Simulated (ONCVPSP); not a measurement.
## Logarithmic derivatives: vanadium, ONCV

ONCVPSP 4.0.1 input, shortened (lines: element, Z, core and valence counts, functional; n l f; lmax; l rc ep ncon nbas qcut; lloc lpopt rc5 dvloc0; l nproj debl; icmod fcfact rcfact), PBE, scalar-relativistic:

```
  V 23.00    3    5        4      upf
    1    0    2.00
    2    0    2.00
    2    1    6.00
    3    0    2.00
    3    1    6.00
    3    2    3.00
    4    0    1.00
    4    1    1.00
    2
    0    1.50    0.00    3    6    8.90
    1    2.10    0.00    5    8    5.60
    2    2.30    0.00    4    8    5.40
    4    5    1.15    0.00
    0    2    1.10
    1    2    1.80
    2    1    3.00
    3    1.75    1.05
```

The phase is arctan(r·R′/R) of the radial function R(r), unwrapped; energies in Ha, scanned from -4 to 5 Ha. A pole is an energy at which the radial function vanishes at the test radius. The pseudo phase is shifted by a multiple of π to meet the all-electron one at the reference energy, and phase errors are pseudo minus all-electron; the curves can meet again beyond the range given. Levels narrower than the energy grid can be missing from the lists of poles.

```json
{"channel": "s", "radius (bohr)": "1.52", "reference energy (Ha)": "-0.20", "poles, all-electron": "-2.06", "poles, pseudo": "-2.06", "unbroken range about the reference energy with phases within 0.05 rad": "the whole range", "phase error 1 Ha above the reference energy (rad)": "-0.000"}
{"channel": "p", "radius (bohr)": "2.13", "reference energy (Ha)": "-0.08", "poles, all-electron": "-1.58, 2.90", "poles, pseudo": "-1.58, 2.99", "unbroken range about the reference energy with phases within 0.05 rad": "below 4.4", "phase error 1 Ha above the reference energy (rad)": "+0.003"}
{"channel": "d", "radius (bohr)": "2.33", "reference energy (Ha)": "-0.24", "poles, all-electron": "-0.06, 2.89", "poles, pseudo": "-0.06, 4.25", "unbroken range about the reference energy with phases within 0.05 rad": "below 0.2", "phase error 1 Ha above the reference energy (rad)": "+0.394"}
```

Phases in the p channel:

```csv
E (Ha),all-electron,pseudo
-3.98,1.350,1.350
-3.50,1.326,1.327
-3.02,1.292,1.292
-2.54,1.231,1.231
-2.06,1.032,1.032
-1.58,-1.565,-1.565
-1.10,-1.863,-1.863
-0.62,-2.042,-2.042
-0.14,-2.383,-2.383
0.34,-3.269,-3.268
0.82,-4.107,-4.105
1.30,-4.416,-4.413
1.78,-4.554,-4.551
2.26,-4.636,-4.631
2.74,-4.695,-4.687
3.22,-4.745,-4.734
3.70,-4.796,-4.777
4.18,-4.859,-4.825
4.66,-4.958,-4.887
```

The ONCVPSP run behind this took 4 s of wall time on one thread (processor not recorded).
